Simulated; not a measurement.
**Nudged elastic band run: C₃H₁₂BNSi**

Input file:

```yaml
crystal:
  periodic: [false, false, false]
  atoms:
    - { symbol: C, position_ang: [-1.197753, -1.108156, -0.123407] }
    - { symbol: "N", position_ang: [0.18661, -0.727787, 0.297078] }
    - { symbol: C, position_ang: [0.992836, -1.979712, 0.442977] }
    - { symbol: C, position_ang: [0.801661, 0.142236, -0.766706] }
    - { symbol: B, position_ang: [0.295941, 1.629487, -0.784869] }
    - { symbol: Si, position_ang: [-0.622065, 2.442702, 0.746773] }
    - { symbol: H, position_ang: [-1.64701, -1.735756, 0.65201] }
    - { symbol: H, position_ang: [-1.220056, -1.660489, -1.075249] }
    - { symbol: H, position_ang: [-1.805006, -0.205583, -0.233882] }
    - { symbol: H, position_ang: [1.065872, -2.558335, -0.49042] }
    - { symbol: H, position_ang: [2.004031, -1.717023, 0.768178] }
    - { symbol: H, position_ang: [0.532958, -2.612872, 1.207888] }
    - { symbol: H, position_ang: [1.876034, 0.228454, -0.533414] }
    - { symbol: H, position_ang: [0.756065, -0.333848, -1.759917] }
    - { symbol: H, position_ang: [0.560567, 2.252804, -1.736144] }
    - { symbol: H, position_ang: [-1.981356, 1.990491, 0.802781] }
    - { symbol: H, position_ang: [0.015958, 2.092532, 1.980299] }
    - { symbol: H, position_ang: [-0.652789, 3.872056, 0.657825] }
basis:
  gaussian: { orbitals: STO-3G }
hamiltonian:
  xc: { name: BHLYP }
  dispersion: d4
neb:
  order_check: false
  images: 5
  f_tol: 0.05
  max_iterations: 60
  final_atoms:
    - { symbol: C, position_ang: [-1.20656145, -1.1079994, -0.01997821] }
    - { symbol: "N", position_ang: [0.20152235, -0.71867997, 0.30314262] }
    - { symbol: C, position_ang: [1.01488359, -1.96796972, 0.43370428] }
    - { symbol: C, position_ang: [0.74939323, 0.11937473, -0.82168565] }
    - { symbol: B, position_ang: [0.2446334, 1.60679263, -0.84807822] }
    - { symbol: Si, position_ang: [-0.56511239, 2.46232806, 0.72108145] }
    - { symbol: H, position_ang: [-1.60732447, -1.71179344, 0.7996794] }
    - { symbol: H, position_ang: [-1.28795132, -1.68761683, -0.95212609] }
    - { symbol: H, position_ang: [-1.81888052, -0.20745019, -0.11870489] }
    - { symbol: H, position_ang: [2.04423159, -1.69821392, 0.68865915] }
    - { symbol: H, position_ang: [0.60286098, -2.57883776, 1.24273724] }
    - { symbol: H, position_ang: [1.03015298, -2.57219167, -0.48608376] }
    - { symbol: H, position_ang: [1.83635202, 0.20957494, -0.65838038] }
    - { symbol: H, position_ang: [0.64133535, -0.38449079, -1.79607322] }
    - { symbol: H, position_ang: [0.44325209, 2.20291794, -1.83206751] }
    - { symbol: H, position_ang: [-1.91546177, 2.00974109, 0.88680874] }
    - { symbol: H, position_ang: [0.16147023, 2.1469526, 1.91458531] }
    - { symbol: H, position_ang: [-0.60629789, 3.88876271, 0.59458075] }
  initial_path:
    images:
      - { positions_ang: [[-1.197753, -1.108156, -0.123407], [0.18661, -0.727787, 0.297078], [0.992836, -1.979712, 0.442977], [0.801661, 0.142236, -0.766706], [0.295941, 1.629487, -0.784869], [-0.622065, 2.442702, 0.746773], [-1.64701, -1.735756, 0.65201], [-1.220056, -1.660489, -1.075249], [-1.805006, -0.205583, -0.233882], [1.065872, -2.558335, -0.49042], [2.004031, -1.717023, 0.768178], [0.532958, -2.612872, 1.207888], [1.876034, 0.228454, -0.533414], [0.756065, -0.333848, -1.759917], [0.560567, 2.252804, -1.736144], [-1.981356, 1.990491, 0.802781], [0.015958, 2.092532, 1.980299], [-0.652789, 3.872056, 0.657825]] }
      - { positions_ang: [[-1.18948268, -1.20045273, -0.24452382], [0.11101286, -0.7476924, 0.25777819], [0.9318684, -1.94737083, 0.49391497], [0.79203336, 0.14381389, -0.75113953], [0.19684906, 1.60670235, -0.77938117], [-0.48472328, 2.50273897, 0.78948297], [-1.68554334, -1.82056042, 0.5025496], [-1.1127376, -1.7462809, -1.18459132], [-1.83757329, -0.3060272, -0.41178466], [1.3255961, -2.30387705, -0.24814409], [1.62101877, -1.78736877, 1.09282553], [0.49083463, -2.69779182, 0.91365963], [1.81155268, 0.26362599, -0.47254312], [0.75462459, -0.3091843, -1.74852916], [0.24099913, 2.16499253, -1.7476628], [-1.65812418, 1.95303318, 1.15335042], [0.38622374, 2.36272422, 1.80440576], [-0.73193097, 3.8801763, 0.63213361]] }
      - { positions_ang: [[-1.18121235, -1.29274946, -0.36564065], [0.03541572, -0.76759781, 0.21847838], [0.8709008, -1.91502967, 0.54485294], [0.78240573, 0.14539179, -0.73557305], [0.09775713, 1.5839177, -0.77389334], [-0.34738155, 2.56277595, 0.83219294], [-1.72407667, -1.90536485, 0.35308919], [-1.0054192, -1.8320728, -1.29393364], [-1.87014057, -0.40647141, -0.58968731], [1.5853202, -2.04941911, -0.00586819], [1.23800655, -1.85771454, 1.41747306], [0.44871125, -2.78271164, 0.61943126], [1.74707136, 0.29879798, -0.41167224], [0.75318419, -0.2845206, -1.73714132], [-0.07856874, 2.07718105, -1.7591816], [-1.33489237, 1.91557536, 1.50391985], [0.75648948, 2.63291643, 1.62851251], [-0.81107293, 3.8882966, 0.60644222]] }
      - { positions_ang: [[-1.17294203, -1.38504619, -0.48675747], [-0.04018142, -0.78750321, 0.17917856], [0.8099332, -1.8826885, 0.59579091], [0.77277809, 0.14696968, -0.72000658], [-0.00133481, 1.56113304, -0.76840552], [-0.21003983, 2.62281292, 0.8749029], [-1.76261001, -1.99016927, 0.20362879], [-0.8981008, -1.9178647, -1.40327595], [-1.90270786, -0.50691561, -0.76758997], [1.84504429, -1.79496116, 0.23640772], [0.85499432, -1.92806031, 1.74212059], [0.40658788, -2.86763147, 0.32520289], [1.68259004, 0.33396998, -0.35080136], [0.75174378, -0.25985689, -1.72575348], [-0.39813661, 1.98936958, -1.7707004], [-1.01166055, 1.87811755, 1.85448927], [1.12675522, 2.90310865, 1.45261927], [-0.8902149, 3.8964169, 0.58075083]] }
      - { positions_ang: [[-1.1841485, -1.29269726, -0.33116438], [0.0403865, -0.76456213, 0.22049992], [0.87825, -1.91111557, 0.54176203], [0.76498314, 0.13777137, -0.7538996], [0.08065459, 1.5763529, -0.79496308], [-0.32839735, 2.56931797, 0.82362909], [-1.71084817, -1.89737733, 0.40231233], [-1.02805098, -1.84111541, -1.25289267], [-1.87476541, -0.40709381, -0.55129494], [1.91144006, -1.76271208, 0.38715819], [0.77094987, -2.14498612, 1.57565947], [0.61444291, -2.76915153, 0.054774], [1.73384403, 0.29250496, -0.4533277], [0.71494097, -0.30140153, -1.74919339], [-0.11767371, 2.06055236, -1.7911561], [-1.31292763, 1.92199206, 1.53192909], [0.80499355, 2.65105663, 1.60660795], [-0.7955759, 3.89386551, 0.5853608]] }
      - { positions_ang: [[-1.19535498, -1.20034833, -0.17557129], [0.12095443, -0.74162105, 0.26182127], [0.9465668, -1.93954265, 0.48773315], [0.75718818, 0.12857305, -0.78779263], [0.162644, 1.59157277, -0.82152065], [-0.44675487, 2.51582302, 0.77235527], [-1.65908632, -1.80458539, 0.60099586], [-1.15800115, -1.76436612, -1.10250938], [-1.84682297, -0.307272, -0.33499992], [1.97783583, -1.730463, 0.53790867], [0.68690543, -2.36191194, 1.40919836], [0.82229795, -2.6706716, -0.21565488], [1.78509802, 0.25103995, -0.55585404], [0.67813816, -0.34294616, -1.77263331], [0.16278919, 2.13173515, -1.8116118], [-1.6141947, 1.96586658, 1.20936891], [0.48323189, 2.39900461, 1.76059663], [-0.70093689, 3.89131411, 0.58997077]] }
      - { positions_ang: [[-1.20656145, -1.1079994, -0.01997821], [0.20152235, -0.71867997, 0.30314262], [1.01488359, -1.96796972, 0.43370428], [0.74939323, 0.11937473, -0.82168565], [0.2446334, 1.60679263, -0.84807822], [-0.56511239, 2.46232806, 0.72108145], [-1.60732447, -1.71179344, 0.7996794], [-1.28795132, -1.68761683, -0.95212609], [-1.81888052, -0.20745019, -0.11870489], [2.04423159, -1.69821392, 0.68865915], [0.60286098, -2.57883776, 1.24273724], [1.03015298, -2.57219167, -0.48608376], [1.83635202, 0.20957494, -0.65838038], [0.64133535, -0.38449079, -1.79607322], [0.44325209, 2.20291794, -1.83206751], [-1.91546177, 2.00974109, 0.88680874], [0.16147023, 2.1469526, 1.91458531], [-0.60629789, 3.88876271, 0.59458075]] }
```

Run as:

```bash
$ dft run input.yaml --threads 1 --pin off --max-ram 2048MiB --backend cpu --events-out ev --progress --plain --runs-dir out
```

Output, in part (warnings, iteration lines, the closing report on the highest movable image, with atoms numbered from 0):

```
NEB end point (image 0): max|allowed force component| = 8.061e-3 eV/Å (the criterion of neb.relax_end_points is 1.000e-2)
NEB end point (image 6): max|allowed force component| = 9.048e-3 eV/Å (the criterion of neb.relax_end_points is 1.000e-2)
NEB iter   1: max|band force component| = 1.022e1 eV/Å  barrier→ = 3.0172 eV  barrier← = 3.0171 eV  Δτ_max = 0.1987 Å  (149 SCF iters)
NEB iter   2: max|band force component| = 1.018e0 eV/Å  barrier→ = 0.3552 eV  barrier← = 0.3552 eV  Δτ_max = 0.1136 Å  (126 SCF iters)
NEB iter   3: max|band force component| = 4.735e-1 eV/Å  barrier→ = 0.2951 eV  barrier← = 0.2951 eV  CI = image 3  Δτ_max = 0.1976 Å  (126 SCF iters)
NEB iter   4: max|band force component| = 2.235e-1 eV/Å  barrier→ = 0.2931 eV  barrier← = 0.2931 eV  CI = image 3  Δτ_max = 0.1009 Å  (126 SCF iters)
NEB iter   5: max|band force component| = 1.256e-1 eV/Å  barrier→ = 0.2813 eV  barrier← = 0.2813 eV  CI = image 3  Δτ_max = 0.1985 Å  (125 SCF iters)
NEB iter   6: max|band force component| = 1.486e-1 eV/Å  barrier→ = 0.2548 eV  barrier← = 0.2548 eV  CI = image 3  Δτ_max = 0.0996 Å  (128 SCF iters)
NEB iter   7: max|band force component| = 1.403e-1 eV/Å  barrier→ = 0.2425 eV  barrier← = 0.2425 eV  CI = image 3  Δτ_max = 0.0996 Å  (129 SCF iters)
NEB iter   8: max|band force component| = 9.941e-2 eV/Å  barrier→ = 0.2313 eV  barrier← = 0.2313 eV  CI = image 3  Δτ_max = 0.0998 Å  (128 SCF iters)
NEB iter   9: max|band force component| = 1.169e-1 eV/Å  barrier→ = 0.2196 eV  barrier← = 0.2196 eV  CI = image 3  Δτ_max = 0.0500 Å  (127 SCF iters)
NEB iter  10: max|band force component| = 1.211e-1 eV/Å  barrier→ = 0.2141 eV  barrier← = 0.2141 eV  CI = image 3  Δτ_max = 0.0500 Å  (127 SCF iters)
NEB iter  11: max|band force component| = 2.196e-1 eV/Å  barrier→ = 0.2081 eV  barrier← = 0.2081 eV  CI = image 3  Δτ_max = 0.0250 Å  (128 SCF iters)
NEB iter  12: max|band force component| = 1.123e-1 eV/Å  barrier→ = 0.2056 eV  barrier← = 0.2056 eV  CI = image 3  Δτ_max = 0.0500 Å  (115 SCF iters)
NEB iter  13: max|band force component| = 8.282e-2 eV/Å  barrier→ = 0.2002 eV  barrier← = 0.2001 eV  CI = image 3  Δτ_max = 0.0500 Å  (129 SCF iters)
NEB iter  14: max|band force component| = 8.791e-2 eV/Å  barrier→ = 0.1958 eV  barrier← = 0.1957 eV  CI = image 3  Δτ_max = 0.0999 Å  (129 SCF iters)
NEB iter  15: max|band force component| = 6.811e-2 eV/Å  barrier→ = 0.1888 eV  barrier← = 0.1888 eV  CI = image 3  Δτ_max = 0.0999 Å  (117 SCF iters)
NEB iter  16: max|band force component| = 9.616e-2 eV/Å  barrier→ = 0.1853 eV  barrier← = 0.1853 eV  CI = image 3  Δτ_max = 0.0501 Å  (122 SCF iters)
NEB iter  17: max|band force component| = 1.164e-1 eV/Å  barrier→ = 0.1846 eV  barrier← = 0.1846 eV  CI = image 3  Δτ_max = 0.0250 Å  (126 SCF iters)
NEB iter  18: max|band force component| = 6.159e-2 eV/Å  barrier→ = 0.1844 eV  barrier← = 0.1844 eV  CI = image 3  Δτ_max = 0.0250 Å  (132 SCF iters)
NEB iter  19: max|band force component| = 1.202e-1 eV/Å  barrier→ = 0.1842 eV  barrier← = 0.1842 eV  CI = image 3  Δτ_max = 0.0125 Å  (116 SCF iters)
NEB iter  20: max|band force component| = 3.031e-2 eV/Å  barrier→ = 0.1841 eV  barrier← = 0.1840 eV  CI = image 3  Δτ_max = 0.0250 Å  (97 SCF iters)
NEB iter  21: max|band force component| = 2.998e-2 eV/Å  barrier→ = 0.1839 eV  barrier← = 0.1838 eV  CI = image 3  Δτ_max = 0.0000 Å  (132 SCF iters)
Total energy: -13189.45597658 eV, -484.7035670048 hartree
Atom 0 at    -1.226300    -1.105042    -0.085311 Å, force    -0.002993    -0.000957    -0.000437 eV/Å
Atom 1 at     0.173157    -0.723377     0.273440 Å, force     0.000261     0.003456     0.003431 eV/Å
Atom 2 at     0.994978    -1.968235     0.497201 Å, force     0.001640    -0.002724    -0.000676 eV/Å
Atom 3 at     0.754760     0.118381    -0.829135 Å, force     0.005361    -0.002122    -0.003738 eV/Å
Atom 4 at     0.264081     1.610936    -0.851325 Å, force    -0.004628    -0.002892    -0.004072 eV/Å
Atom 5 at    -0.558243     2.455370     0.717166 Å, force     0.008857     0.004599     0.003107 eV/Å
Atom 6 at    -1.663247    -1.681846     0.735391 Å, force     0.000275    -0.000127    -0.000418 eV/Å
Atom 7 at    -1.289138    -1.705144    -1.006071 Å, force     0.000095     0.000717    -0.000072 eV/Å
Atom 8 at    -1.823301    -0.199363    -0.224277 Å, force    -0.000234     0.000053     0.000193 eV/Å
Atom 9 at     1.855297    -2.005726    -0.177973 Å, force     0.000069     0.000265    -0.000349 eV/Å
Atom 10 at     1.369937    -1.983082     1.527768 Å, force    -0.000180     0.000091    -0.000325 eV/Å
Atom 11 at     0.403356    -2.875405     0.338850 Å, force    -0.000181     0.000366    -0.000232 eV/Å
Atom 12 at     1.837233     0.205552    -0.638524 Å, force     0.000940     0.001091     0.002489 eV/Å
Atom 13 at     0.668860    -0.371464    -1.813037 Å, force     0.000982    -0.001164     0.001700 eV/Å
Atom 14 at     0.503366     2.218369    -1.819257 Å, force    -0.004698    -0.000049    -0.000440 eV/Å
Atom 15 at    -1.808024     1.839085     1.048558 Å, force    -0.002570     0.000180    -0.003024 eV/Å
Atom 16 at     0.315105     2.331788     1.846626 Å, force    -0.003775    -0.001565     0.000881 eV/Å
Atom 17 at    -0.809379     3.850404     0.511709 Å, force     0.000778     0.000783     0.001981 eV/Å
Dipole moment:     0.061146    -0.200817    -0.228329 e Å
```

The forces met the threshold. The band force fell under the threshold earlier too, but the program's further tests of the path sent the band on. A vibrational analysis at the climbing image gives one clearly imaginary mode, 269i cm⁻¹: a first-order saddle point. Limits of this set-up: minimal basis.

Final band (atoms are numbered from 1 in the order of the input):

```json
{"image": "0", "path coordinate (Å)": "0.00", "energy (eV)": "0.000", "dihedral C4–N2–C3–H10 (°)": "-59"}
{"image": "1", "path coordinate (Å)": "0.72", "energy (eV)": "0.017", "dihedral C4–N2–C3–H10 (°)": "-48"}
{"image": "2", "path coordinate (Å)": "1.43", "energy (eV)": "0.119", "dihedral C4–N2–C3–H10 (°)": "-24"}
{"image": "3", "path coordinate (Å)": "2.15", "energy (eV)": "0.184", "dihedral C4–N2–C3–H10 (°)": "1"}
{"image": "4", "path coordinate (Å)": "2.79", "energy (eV)": "0.130", "dihedral C4–N2–C3–H10 (°)": "24"}
{"image": "5", "path coordinate (Å)": "3.44", "energy (eV)": "0.034", "dihedral C4–N2–C3–H10 (°)": "46"}
{"image": "6", "path coordinate (Å)": "4.09", "energy (eV)": "0.000", "dihedral C4–N2–C3–H10 (°)": "62"}
```

Time of the run: 5.7 min on 1 thread of Intel(R) Xeon(R) Platinum 8488C (Sapphire Rapids) (shared host), peak memory 0.15 GiB.
